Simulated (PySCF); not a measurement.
A GIAO shielding run with PySCF 2.14 (density fitting, non-relativistic, gas phase) on SMILES [CH3][Zn][CH3], C2H6Zn:

```
$ OMP_NUM_THREADS=1 python probes_run.py task.json out

{"job": {"kind": "nmr", "xc": "PBE0", "basis": "pcSseg-1"}, "charge": 0, "multiplicity": 1}
C      1.952330    -0.046725     0.066812
Zn     0.006595    -0.014575     0.039043
C     -1.938696     0.038646     0.018892
H      2.363167    -0.688610    -0.729548
H      2.368012     0.964727    -0.075270
H      2.337353    -0.427586     1.026681
H     -2.371301    -0.594129     0.811403
H     -2.349054    -0.312653    -0.941973
H     -2.310551     1.064616     0.177584
```

Hardware: 1 thread of an Arm Neoverse V1, shared host. The job also computes population analyses, field gradients.

Q: How large is the calculation?

A: 48 electrons, 109 basis functions and 619 auxiliary functions.

Q: How long does it take, and how much memory does it need?

A: 6.7 s of wall time, with 11 SCF cycles and 4 response iterations; peak memory 0.62 GiB. Times on a shared host scatter by some tens of per cent.

Q: And these other runs on the same molecule and hardware: GIAO shielding at wB97X-D/pcSseg-2; spin–spin coupling at B3LYP/pcJ-1 (pcSseg-1 on Zn)?

A: wB97X-D/pcSseg-2: 229 functions, 22 s; B3LYP/pcJ-1 (pcSseg-1 on Zn): 159 functions, 20 s.
